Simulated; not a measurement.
Exchange energies: the exact (Fock) value of the Kohn-Sham orbitals and density-functional approximations, as 100 (|E| - |E exact|)/|E exact|, negative where the magnitude is too small. Species: As [Ar] 3d10 4s2 4p3; Ne9+ 1s1. Calculated with a radial shooting solver on a logarithmic mesh with Libxc functionals: non-relativistic Kohn-Sham, exchange-only PBE, spin-polarised, spherical densities, point nucleus. Every spin shell is full or empty, so the densities are truly spherical. Functionals are evaluated on that one density, not self-consistently.

functional,As,Ne9+
exact (hartree),-81.3416,-3.11859
LDA,-5.61,-14.21
B88,+0.20,-0.84
PBE,-0.28,-2.05
PBEsol,-2.47,-6.30
RPBE,-0.01,-0.37
PW91,+0.15,-1.75
PW86,+0.23,-0.31
B86b,+0.21,-1.10
G96,+0.44,-0.38
TPSS,+0.06,+0.02
revTPSS,-0.66,+0.02
MS2,-0.29,+0.03
MVS,+0.12,+0.02

Of two timed runs behind this, the shorter took 0.08 s of wall time and the longer 0.26 s, on one thread (processor not recorded).
